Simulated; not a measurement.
H$_{3}$Si$_{2}$, charge +1, singlet, geometry from GFN2-xTB (a state made from the parent by changing its charge), with bond 3-1 at 1.25 times its length; the program with PBE/6-31G*.

The input:
Input:
```yaml
crystal:
  periodic: [false, false, false]
  atoms:
    - {symbol: Si, position_ang: [1.08973843, -0.57099265, 0.15543880]}
    - {symbol: Si, position_ang: [-0.96008937, 0.45684283, -0.11017245]}
    - {symbol: H, position_ang: [2.21373366, 0.69557993, -0.64123060]}
    - {symbol: H, position_ang: [-1.79656936, 1.60018563, -0.54775697]}
    - {symbol: H, position_ang: [-2.00745197, -0.44435350, 0.39592494]}
basis:
  gaussian:
    orbitals: 6-31G*
hamiltonian:
  xc: pbe
total_charge: 1
```

It wrote (shortened):

```
Functional definition: PBE
540 factors; their error is unknown
mean field evaluation 1: about -15781.9625 eV, gradient 1.3e1 eV
mean field evaluation 2: about -15782.4666 eV, gradient 7.4e0 eV
mean field evaluation 4: about -15782.7459 eV, gradient 1.5e0 eV
mean field evaluation 8: about -15782.7598 eV, gradient 4.2e-2 eV
mean field evaluation 16: about -15782.6908 eV, gradient 2.5e-5 eV
mean field -15782.69083513 eV, -580.0031902990 hartree, gradient 2.5e-5 eV, S^2 0.000000; 3 other end points of the search recorded, 0 dependent functions left out
reference -15782.69086913 eV, -580.0031915484 hartree; 15, 15 occupied and 29, 29 virtual orbitals, 540 factors
Total energy: -15782.69086913 eV, -580.0031915484 hartree
```
